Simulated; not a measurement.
Fm6+, configuration [Rn] 5f8.

Method: scalar-relativistic Kohn-Sham, PBEsol, spin-polarised, spherical densities, finite nucleus; open shells are filled with parallel spins first (spin-orbit coupling, left out, can overturn this in heavy ions); Fermi nuclear charge, rms radius 5.89 fm (estimated from 0.836 A^(1/3) + 0.57 fm); computed with a radial shooting solver on a logarithmic mesh with Libxc functionals.

Energy parts (Ry):
| part | energy |
|---|---|
| total | -69353.0507 |
| kinetic | 84729.4504 |
| electron-nucleus | -177902.9177 |
| Hartree | 24898.7743 |
| exchange-correlation | -1078.3576 |

Orbitals (lengths in bohr, moments of r in powers of bohr; <r^-3> diverges for s and p1/2; r(max) is where P^2 peaks; r(90%) holds 90 % of the orbital's charge):
| orbital | occ. | eigenvalue (Ry) | <r^-3> | r(90%) | <r> | r(max) |
|---|---|---|---|---|---|---|
| 1s down | 1 | -10481.21 | - | 0.0225 | 0.01200 | 0.006922 |
| 1s up | 1 | -10481.21 | - | 0.0225 | 0.01200 | 0.006922 |
| 2s up | 1 | -2030.779 | - | 0.0790 | 0.05033 | 0.04226 |
| 2s down | 1 | -2030.776 | - | 0.0790 | 0.05033 | 0.04226 |
| 2p up | 3 | -1634.122 | 68290 | 0.0789 | 0.04812 | 0.03708 |
| 2p down | 3 | -1634.118 | 68300 | 0.0789 | 0.04812 | 0.03708 |
| 3s up | 1 | -531.0272 | - | 0.192 | 0.1302 | 0.1204 |
| 3s down | 1 | -530.9523 | - | 0.192 | 0.1302 | 0.1204 |
| 3p up | 3 | -422.9814 | 17120 | 0.204 | 0.1364 | 0.1253 |
| 3p down | 3 | -422.9018 | 17130 | 0.204 | 0.1364 | 0.1253 |
| 3d up | 5 | -340.9133 | 1750 | 0.193 | 0.1247 | 0.1029 |
| 3d down | 5 | -340.8495 | 1750 | 0.193 | 0.1247 | 0.1029 |
| 4s up | 1 | -146.4163 | - | 0.399 | 0.2794 | 0.2669 |
| 4s down | 1 | -146.3664 | - | 0.399 | 0.2795 | 0.2670 |
| 4p up | 3 | -111.2303 | 4707 | 0.439 | 0.3048 | 0.2895 |
| 4p down | 3 | -111.1870 | 4706 | 0.439 | 0.3048 | 0.2895 |
| 4d up | 5 | -79.97659 | 445.6 | 0.464 | 0.3149 | 0.2919 |
| 4d down | 5 | -79.92793 | 445.5 | 0.464 | 0.3148 | 0.2920 |
| 4f up | 7 | -48.38237 | 102.9 | 0.467 | 0.3046 | 0.2494 |
| 4f down | 7 | -48.30854 | 102.9 | 0.467 | 0.3045 | 0.2495 |
| 5s up | 1 | -38.76668 | - | 0.797 | 0.5662 | 0.5429 |
| 5s down | 1 | -38.54119 | - | 0.795 | 0.5650 | 0.5422 |
| 5p up | 3 | -27.44406 | 1225 | 0.909 | 0.6411 | 0.6079 |
| 5p down | 3 | -27.16374 | 1234 | 0.907 | 0.6397 | 0.6067 |
| 5d up | 5 | -16.66734 | 98.83 | 1.06 | 0.7348 | 0.6761 |
| 5d down | 5 | -16.35158 | 99.53 | 1.06 | 0.7337 | 0.6743 |
| 6s up | 1 | -10.38770 | - | 1.67 | 1.185 | 1.111 |
| 6s down | 1 | -10.13517 | - | 1.68 | 1.195 | 1.115 |
| 6p up | 3 | -7.37082 | 243.2 | 2.00 | 1.418 | 1.312 |
| 6p down | 3 | -7.19217 | 233.2 | 2.03 | 1.435 | 1.323 |
| 5f up | 7 | -6.64746 | 14.11 | 1.47 | 0.9605 | 0.8001 |
| 5f down | 1 | -6.34064 | 13.96 | 1.49 | 0.9709 | 0.7992 |

The highest occupied level is 5f down at -86.269 eV. Spin moment in Bohr magnetons: 6. For comparison, the ionisation energy in NIST's Atomic Spectra Database is 93 eV (theoretical). In exact Kohn-Sham theory the highest level is minus the ionisation energy, but local and semilocal functionals leave it too shallow, through self-interaction and a potential that decays too fast; potentials with the right tail come closer.

Run time: the run behind this took 0.34 s of wall time on one thread (processor not recorded).
